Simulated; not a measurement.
Consider the substitution at a C–O bond: `CO[SiH](N)S` + `O=CN[SiH3]` → `CN([SiH3])C=O` + `N[SiH](O)S`.

Gas-phase electronic energies from the program, PBE0-D4/def2-TZVP geometries. CCSD(T)/CBS adds triple-zeta CCSD(T) − MP2 to the extrapolated MP2 energy (def2 sets, frozen cores). DFT in def2-TZVPP. Each species was taken in one conformer, which may not be the lowest.

```json
{"level": "BLYP-D4", "ΔE (kJ/mol)": "-19.6"}
{"level": "CAM-B3LYP-D4", "ΔE (kJ/mol)": "-19.2"}
{"level": "CAM-B3LYP", "ΔE (kJ/mol)": "-18.8"}
{"level": "LC-ωPBE", "ΔE (kJ/mol)": "-22.5"}
{"level": "HF/def2-SVP", "ΔE (kJ/mol)": "-6.9"}
{"level": "HF/def2-TZVPP", "ΔE (kJ/mol)": "-10.2"}
{"level": "MP2/CBS(def2)", "ΔE (kJ/mol)": "-28.5"}
{"level": "CCSD/CBS(def2)", "ΔE (kJ/mol)": "-22.3"}
```

(1) What does CCSD(T)/CBS give? (An estimate is asked.)

Largest T1 diagnostic among the species: 0.015.

## Answers

(1) Computed: -24.2 kJ/mol. The listed levels differ from it by 4.6, 5.0, 5.4, 1.7, 17.3, 14.0, -4.3, 1.9 kJ/mol.

Leaving LDA and LC-ωPBE aside and taking each functional with its dispersion term where it has one, the values, not all of them listed here, spread over 7.9 kJ/mol, from PBE-QIDH to BHLYP-D4. LDA lies −7.0 kJ/mol from PBE without D4. At CCSD(T), def2-SVP lies +6.6 kJ/mol from the extrapolated value and def2-TZVPP +0.6 kJ/mol. In def2-TZVPP, CCSD(T) changes the Hartree–Fock value by −13.4 kJ/mol (the triples alone add −1.9 kJ/mol) and MP2 changes it by −17.6 kJ/mol.

CCSD(T)/CBS has its own doubt, a few kJ/mol and more with outer-core shells, so smaller differences from it don't rank the levels.

Wall times of runs on species here (9 to 12 atoms): BLYP-D4/def2-TZVPP single point (4 runs), 0.9 to 3.2 s each; BHLYP-D4/def2-TZVPP single point (4 runs), 1.4 to 4.3 s each; B3LYP-D4/def2-TZVPP single point (4 runs), 2 to 6.5 s each; PBE0-D4/def2-TZVP vibrational analysis (4 runs), 72 s to 2.4 min each. They ran on 2 to 4 threads of various AMD EPYC and Arm Neoverse processors. The hosts were shared, so the times are rough. The program was a development build.
